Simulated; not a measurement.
`N=C=C[SiH2][GeH3]` + NH₃ → `[NH2][GeH3]` + `N=C=C[SiH3]`  (cleavage of the Ge–Si bond)

Calculated with an electronic-structure code (gas phase, PBE0-D4/def2-TZVP geometries, no zero-point term in ΔE). CCSD(T)/CBS is the MP2 limit (def2-TZVPP, def2-QZVPP) plus CCSD(T) − MP2 in def2-TZVPP, frozen cores. This one scheme is used for every species. Functionals use def2-TZVPP. For Ge outer-core shells are correlated without core-valence functions, which leaves a few kJ/mol of doubt a bond. Scalar relativity is left out up to krypton. Each species was taken in one conformer, which may not be the lowest.

Question: Is it downhill or uphill in electronic energy at CCSD(T)/CBS, and by how much? (Best estimate.)

Answer: Computed: Uphill: ΔE = +5.5 kcal/mol.

Question: What do these levels give: PBE-D4, r2SCAN-D4, PBE0-D4, ωB97X-V, B2PLYP, r2SCAN, PBE0, SCS-MP2/def2-TZVPP, CCSD/def2-TZVPP, CCSD(T)/def2-TZVPP, HF/def2-QZVPP, CCSD/CBS(def2)? (An estimate is asked.)

Answer: Computed: PBE-D4 8.3, r2SCAN-D4 6.4, PBE0-D4 7.6, ωB97X-V 4.5, B2PLYP 4.0, r2SCAN 6.2, PBE0 6.9, SCS-MP2/def2-TZVPP 2.7, CCSD/def2-TZVPP 4.2, CCSD(T)/def2-TZVPP 4.7, HF/def2-QZVPP 0.0, CCSD/CBS(def2) 5.0 kcal/mol.

Largest T1 diagnostic among the species: 0.015.

From PBE to PBE0 (25 % exact exchange), in def2-TZVPP and without D4, ΔE moves by −0.8 kcal/mol. The D4 term adds +1.1 kcal/mol with B3LYP and +0.7 kcal/mol with PBE0; it sums over pairs of atoms, weighted by their polarisabilities, and B3LYP, whose exchange is more repulsive, gets the larger term. In def2-TZVPP, CCSD(T) changes the Hartree–Fock value by +4.5 kcal/mol (the triples alone add +0.5 kcal/mol) and MP2 changes it by +3.9 kcal/mol.

B3LYP here is the variant with VWN-RPA as its local correlation; programs differ in this.

Wall times of runs on species here (4 to 12 atoms): PBE-D4/def2-TZVPP single point (4 runs), 1.1 to 3.2 s each; r2SCAN-D4/def2-TZVPP single point (4 runs), 1.4 to 6.5 s each; wB97X-V/def2-TZVPP single point (4 runs), 1.9 to 11 s each; MP2/def2-QZVPP single point (3 runs), 9 to 35 s each; PBE0-D4/def2-TZVP relaxation (4 runs), 2.4 to 83 s each; CCSD(T)/def2-TZVPP single point (4 runs), 1.6 s to 6.1 min each. They ran on 2 to 4 threads of various AMD EPYC and Arm Neoverse processors (where recorded). Some hosts were shared with other jobs. The program was a development build.
